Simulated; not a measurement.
`CO[Si]Cl` + NH₃ → `N[Si]Cl` + CH₃OH  (ligand exchange at the Si–O bond)

Gas-phase electronic energies from the program, PBE0-D4/def2-TZVP geometries. CBS: MP2 limit from def2 TZ/QZ plus the TZ coupled-cluster correction, frozen cores. This one scheme is used for every species. Functionals use def2-TZVPP. One conformer a species, not always the lowest.

```json
{"level": "B97M-V", "ΔE (kJ/mol)": "41.0"}
{"level": "BLYP", "ΔE (kJ/mol)": "40.5"}
{"level": "HF/def2-QZVPP", "ΔE (kJ/mol)": "36.0"}
{"level": "HF/CBS(def2)", "ΔE (kJ/mol)": "36.1"}
```

Problem. What does CCSD(T)/CBS give? (An estimate is asked.)

Solution. The program gave: +38.6 kJ/mol. The listed levels differ from it by 2.4, 1.9, -2.6, -2.5 kJ/mol.

Largest T1 diagnostic among the species: 0.014.

In def2-TZVPP, CCSD(T) changes the Hartree–Fock value by +4.1 kJ/mol (the triples alone add +1.4 kJ/mol) and MP2 changes it by +5.3 kJ/mol. The D4 term adds +3.6 kJ/mol with B3LYP and +2.1 kJ/mol with PBE0; it sums over pairs of atoms, weighted by their polarisabilities, and B3LYP, whose exchange is more repulsive, gets the larger term.

B3LYP here is the variant with VWN-RPA as its local correlation; programs differ in this.

CCSD(T)/CBS has its own doubt, a few kJ/mol and more with outer-core shells, so smaller differences from it don't rank the levels.

Wall-clock times of runs on species here (4 to 7 atoms): PBE0-D4/def2-TZVPP single point (4 runs), 0.46 to 2.6 s each; CCSD(T)/def2-TZVPP single point (4 runs), 1.6 to 48 s each; MP2/def2-QZVPP single point, 15 s; CCSD(T)/def2-QZVPP single point (3 runs), 10 s to 6.5 min each. They ran on 2 threads of AMD EPYC 7R13 (where recorded). Some hosts were shared with other jobs. The program was a development build.
